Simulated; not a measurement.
## A basis-limit estimate, worked out

An elementary step of CH4O2Si, closed shell (SiH₄ + CO₂ → CH₄O₂Si ([O][CH][O][SiH3]); bonds formed: Si1–O6, H2–C7; bonds broken: Si1–H2). “Start” is the structure reached by relaxing down from the saddle towards the reactants; PBE0-D4/def2-TZVP structures. The saddle:

```
8
angstrom
Si -0.5671 -0.5091 -0.5243
H 0.8045 0.4294 -0.4480
H -0.2458 -0.6617 -1.9824
H -1.8617 0.1998 -0.4847
H -0.4689 -1.8706 0.0400
O -0.2002 0.2184 1.3688
C 0.8019 0.7618 0.9029
O 1.7373 1.4320 1.1279
```

Computed with an electronic-structure code (basis: def2-TZVPP and def2-QZVPP); correlated methods freeze the cores.

Energies in eV:

| quantity | saddle | start |
| --- | --- | --- |
| Hartree–Fock, triple zeta (X = 3) | -13030.98030 | -13033.56935 |
| Hartree–Fock, quadruple zeta (X = 4) | -13031.46607 | -13034.04330 |
| MP2 correlation, X = 3 | -20.86406 | -20.21426 |
| MP2 correlation, X = 4 | -22.40774 | -21.73025 |
| CCSD(T) correlation, X = 3 | -22.29701 | -21.65948 |

(1) Work out the barrier at the basis limit: extrapolate Hartree–Fock as E(X) = E∞ + A exp(−7.88 √X) and the MP2 correlation as E(X) = E∞ + B X^−2.97 (the exponents that Neese and Valeev fitted for def2-TZVPP and QZVPP), then add CCSD(T) − MP2 in triple zeta.

T1 diagnostic: at most 0.020.

## Answers

(1) Each step is linear, so take the differences first (saddle − start): Hartree–Fock 2.58905 (X = 3) and 2.57723 (X = 4); MP2 correlation -0.64980 and -0.67749; CCSD(T) correlation -0.63753.
Two points give E∞ = E(4) + w [E(4) − E(3)], with w = 1/(exp(7.88 (2 − √3)) − 1) = 0.1377 for Hartree–Fock and w = 1/((4/3)^2.97 − 1) = 0.7407 for the correlation.
Hartree–Fock: 2.57723 + 0.1377 × (-0.01182) = 2.5756 eV.
MP2 correlation: -0.67749 + 0.7407 × (-0.02769) = -0.6980 eV.
CCSD(T) − MP2: -0.63753 − (-0.64980) = 0.0123 eV.
Sum: 2.5756 + (-0.6980) + 0.0123 = 1.8899 eV, or 43.58 kcal/mol. Plain CCSD(T) in triple zeta gives 1.9515 eV, so the larger basis shifts the result by -0.0616 eV.

Labels in which every atom is bracketed show which atoms are joined, not bond orders.

For scale, one of the runs: CCSD(T)/def2-TZVPP, 191 basis functions, launched by `dft run in.yaml --threads 2 --pin off --events-out ev --progress --plain --max-ram 4352MiB`. Time: 55 s of wall clock on 2 CPU threads of an Arm Neoverse V1; the host was shared. Peak host memory: 2.1 GiB.
